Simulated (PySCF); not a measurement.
A series of related molecules.

All values: PBE0/def2-SVPD (PySCF) at GFN2-xTB geometries, gas phase, one conformer each. Core orbitals are frozen in the response; Δα² is half the sum of the squared differences of the principal polarisabilities.

**Question.** Rank by dipole moment, highest first.
A. `[CH:1]#[C:2][SiH2:3][S:4][CH:5]([CH3:6])[CH3:7]` with C2–Si3–S4–C5 -52°, Si3–S4–C5–C6 -87°
B. `[CH:1]#[C:2][SiH2:3][S:4][CH:5]=[CH2:6]` with C2–Si3–S4–C5 -66°, Si3–S4–C5–C6 9°
C. `[CH:1]#[C:2][SiH2:3][S:4][CH2:5][C:6]([F:7])([F:8])[F:9]` with C2–Si3–S4–C5 37°, Si3–S4–C5–C6 77°

**Answer.** C (2.40 D), A (1.87 D), B (1.43 D).

**Question.** Rank by HOMO energy, highest first.
A. `C#C[SiH2]SC(C)C`
B. `C#C[SiH2]SCC(F)(F)F`
C. `C#C[SiH2]SC=C`

**Answer.** C (-6.63 eV), A (-6.83 eV), B (-7.41 eV).

All values together:

| SMILES | change | formula | μ (D) | HOMO (eV) | LUMO (eV) | α (Å³) | Δα (Å³) | electrons | α per electron (Å³) |
| --- | --- | --- | --- | --- | --- | --- | --- | --- | --- |
| C#C[SiH2]S | parent | C2H4SSi | 1.51 | -7.46 | -0.70 | 10.34 | 4.45 | 46 | 0.225 |
| C#C[SiH2]SC1CC1 | H on S replaced by cPr | C5H8SSi | 1.80 | -6.85 | -0.52 | 15.12 | 4.27 | 68 | 0.222 |
| C#C[SiH2]SC=C | H on S replaced by vinyl | C4H6SSi | 1.43 | -6.63 | -0.68 | 13.70 | 4.19 | 60 | 0.228 |
| C#C[SiH2]SCCC | H on S replaced by nPr | C5H10SSi | 1.85 | -6.85 | -0.53 | 15.70 | 4.39 | 70 | 0.224 |
| C#C[SiH2]SC(C)C | H on S replaced by iPr | C5H10SSi | 1.87 | -6.83 | -0.53 | 15.72 | 3.82 | 70 | 0.225 |
| C#C[SiH2]SCC(F)(F)F | H on S replaced by CH2CF3 | C4H5F3SSi | 2.40 | -7.41 | -0.91 | 13.87 | 3.59 | 86 | 0.161 |
| C#C[SiH2]SCC | H on S replaced by C2H5 | C4H8SSi | 1.90 | -6.85 | -0.57 | 13.83 | 3.44 | 62 | 0.223 |

Conformers: `[CH:1]#[C:2][SiH2:3][SH:4]` with C2–Si3–S4–H -59°; `[CH:1]#[C:2][SiH2:3][S:4][CH:5]1[CH2:6][CH2:7]1` with C2–Si3–S4–C5 56°, Si3–S4–C5–C6 79°; `[CH:1]#[C:2][SiH2:3][S:4][CH:5]=[CH2:6]` with C2–Si3–S4–C5 -66°, Si3–S4–C5–C6 9°; `[CH:1]#[C:2][SiH2:3][S:4][CH2:5][CH2:6][CH3:7]` with C2–Si3–S4–C5 79°, Si3–S4–C5–C6 -70°, S4–C5–C6–C7 -175°; `[CH:1]#[C:2][SiH2:3][S:4][CH:5]([CH3:6])[CH3:7]` with C2–Si3–S4–C5 -52°, Si3–S4–C5–C6 -87°; `[CH:1]#[C:2][SiH2:3][S:4][CH2:5][C:6]([F:7])([F:8])[F:9]` with C2–Si3–S4–C5 37°, Si3–S4–C5–C6 77°; `[CH:1]#[C:2][SiH2:3][S:4][CH2:5][CH3:6]` with C2–Si3–S4–C5 46°, Si3–S4–C5–C6 74°.

**Question.** Give the shifts from the parent, `C#C[SiH2]S`.

**Answer.** 
```csv
SMILES,change in μ (D),change in HOMO (eV),change in LUMO (eV),change in mean α (Å³)
C#C[SiH2]SC1CC1,+0.29,+0.61,+0.18,+4.78
C#C[SiH2]SC=C,-0.08,+0.83,+0.02,+3.36
C#C[SiH2]SCCC,+0.34,+0.61,+0.17,+5.36
C#C[SiH2]SC(C)C,+0.36,+0.63,+0.17,+5.38
C#C[SiH2]SCC(F)(F)F,+0.89,+0.05,-0.21,+3.53
C#C[SiH2]SCC,+0.39,+0.61,+0.13,+3.49
```

**Question.** How closely does the mean polarisability follow the number of electrons in this set?

**Answer.** The correlation coefficient is 0.66; α per electron runs from 0.161 to 0.228 Å³.

Time and hardware: 7 timed runs behind this (TDDFT PBE0/def2-SVPD; inputs of 8 to 17 atoms) took 6.2 s to 1.7 min of wall time each (median 39 s), on one thread of various Arm Neoverse and Intel Xeon processors. The hosts were shared, so the times are rough.
